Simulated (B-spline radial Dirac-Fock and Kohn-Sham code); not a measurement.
## 7s photoionisation of Ra near threshold

System: the Ra atom, [Rn] 7s2. The computed 7s threshold is 4.35 eV; without correlation, outer thresholds are uncertain by 1 to 2 eV.

The run's input, task.json:

```json
{"items": [{
  "Z": 88,
  "q": 0,
  "cfg": [[1, 0, 2], [2, 0, 2], [2, 1, 6], [3, 0, 2], [3, 1, 6], [3, 2, 10], [4, 0, 2], [4, 1, 6], [4, 2, 10], [4, 3, 14], [5, 0, 2], [5, 1, 6], [5, 2, 10], [6, 0, 2], [6, 1, 6], [7, 0, 2]],
  "A": 226,
  "rrms": 5.7211,
  "do": ["binding", "quiet", "photo", "scan"],
  "hv": [21.22, 40.81, 60, 80, 100, 150, 200, 300, 400, 600, 800, 1000, 1253.6, 1486.9, 2000, 2984.4, 4000, 5414.7, 6000, 8047.8, 9251.7, 12000, 15000, 17479.3, 22162.9, 30000, 40000, 59318.2, 80000, 100000, 150000, 200000]
}]}
```

Run with: `python xray_run.py task.json out`

The computed values come from a radial B-spline solver: Dirac-Hartree-Slater photoionisation with all multipoles and Dirac-Fock thresholds. Interchannel coupling and autoionising resonances are not included, so magnitudes near threshold are approximate.

```
kinetic energy (eV)   σ (Mb)      β
                1.5     9.95   1.76
                1.9     8.51   1.74
                2.3     7.03   1.72
                2.9     5.57   1.68
                3.7     4.19   1.63
                4.6     2.97   1.56
                5.7     1.97   1.45
                7.2     1.20   1.28
                9.0    0.676   1.01
               11.2    0.350   0.57
               14.0    0.175  -0.07
               17.5   0.0934  -0.71
               21.9   0.0595  -0.88
               27.4   0.0438  -0.59
               34.2   0.0330  -0.23
               42.8   0.0236   0.00
               53.5   0.0159   0.08
               66.9   0.0109   0.13
               83.7  0.00839   0.31
              104.7  0.00732   0.65
              130.9  0.00651   0.99
              163.6  0.00506   1.18
              204.6  0.00350   1.25
              255.8  0.00267   1.35
              319.9  0.00214   1.47
              400.0  0.00148   1.52
```

The cross section shows no minimum in this range. It is largest at the lowest energy, 9.95 Mb. β ranges from -0.88 (at 21.9 eV) to 1.76.
